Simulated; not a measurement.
Consider the ligand exchange at a B–C bond: `B[C](=C)[AlH2]` + CH₃NH₂ → `BNC` + `C=[CH][AlH2]`.

Computed with an electronic-structure code on PBE0-D4/def2-TZVP structures; ΔE is electronic, products minus reactants. CCSD(T)/CBS is the MP2 limit (def2-TZVPP, def2-QZVPP) plus CCSD(T) − MP2 in def2-TZVPP, frozen cores. DFT in def2-TZVPP. HSE06 is defined as in plane-wave codes.

```
        level  ΔE (eV)
     PBE-QIDH    -1.44
        HSE06    -1.46
CCSD/def2-SVP    -1.60
 HF/CBS(def2)    -1.37
```

(1) What does CCSD(T)/CBS give? (Estimate.)

Largest T1 diagnostic among the species: 0.012.

Results:

(1) Computed: -1.43 eV. The listed levels differ from it by -0.01, -0.03, -0.17, 0.06 eV.

Leaving LDA and LC-ωPBE aside and taking each functional with its dispersion term where it has one, the values, not all of them listed here, spread over 0.08 eV, from CAM-B3LYP-D4 to B97M-V. LDA lies −0.12 eV from PBE without D4. From PBE to PBE0 (25 % exact exchange), in def2-TZVPP and without D4, ΔE moves by +0.03 eV.

CCSD(T)/CBS has its own doubt, a few kJ/mol and more with outer-core shells, so smaller differences from it don't rank the levels.

Wall-clock times of runs on species here (7 to 10 atoms): CCSD(T)/def2-SVP single point (4 runs), 0.6 to 3.2 s each; PBE0-D4/def2-TZVP vibrational analysis (4 runs), 25 s to 2.8 min each. They ran on 2 to 4 threads of Arm Neoverse V1 or Arm Neoverse V2 (where recorded). Some hosts were shared, and the program was a development build.
